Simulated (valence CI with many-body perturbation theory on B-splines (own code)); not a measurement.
**Db LVI in brief**

Level of theory: configuration interaction combined with many-body perturbation theory (CI+MBPT): four valence electrons over a frozen Dirac-Fock core [Kr] 4d10, a basis of 8 s, 8 p, 9 d, 9 f, 6 g, 3 h, 2 i functions for each j, with the one-electron correlation potential Σ1 (screened to all orders), the two-electron term Σ2, the three-electron term Σ3, Breit, model QED; selected single and double excitations, second order for the rest, scaled by the run's own slope (own B-spline code, finite nucleus).

The last digits are not significant, and no measured levels were compared; by estimate large intervals hold to a few tenths of a per cent, small ones and those within an open d or f shell to about a per cent. Core correlation moves these levels by up to 14000 cm⁻¹, and in measured spectra 5 to 20 % of such shifts remained as error; rates that hang on mixing are uncertain with them. Only levels of the ground parity were solved; by the run's estimate the other parity begins above the list, which can be wrong where configurations are misplaced. The start configuration was taken from a lighter ion of the sequence.

Levels are named by their leading jj configuration (3d3/2^4 stands for four electrons in 3d with j = 3/2), which in mixed levels can hold well under half, so a name can repeat and another be missing.

Rates and lifetimes use the calculated energies. Strong lines usually hold to 10 to 20 %, long lifetimes can be off by a factor of two.

(1) What is the ground level?

(2) Name the longest-lived excited levels whose lifetime is computed, and their main decay.

(3) How well does LS coupling describe the low levels?

(4) What is the ionisation energy?

Answers

(1) (4f5/2^4) J=4, composition 40 % 4f⁴ ³H + 36 % 4f⁴ ⁵I + 10 % 4f⁴ ¹G, g = 0.785.

(2) (4f5/2^4) J=2 at 6.671 eV lives 25.5 s, mostly by E2 to (4f5/2^4) J=4; (4f5/2^3 4f7/2) J=8 at 33.904 eV lives 1.09 s, mostly by M1 to (4f5/2^3 4f7/2) J=7; (4f5/2^3 4f7/2) J=7 at 33.286 eV lives 179 ms, mostly by M1 to (4f5/2^3 4f7/2) J=6.

(3) Among the lowest 20 levels the leading LS term, summed over configurations, holds 39 % on average. For single configurations the figures are 39 % in LS and 96 % in jj coupling. Terms mix most in the J = 4 level at 49.430 eV, where the leading one holds 21 %.

(4) 3248.1 eV.

Timing: the calculation behind this needed 3.5 min on one thread of Intel Xeon at 2.3 GHz. The host was shared, so the time is rough.
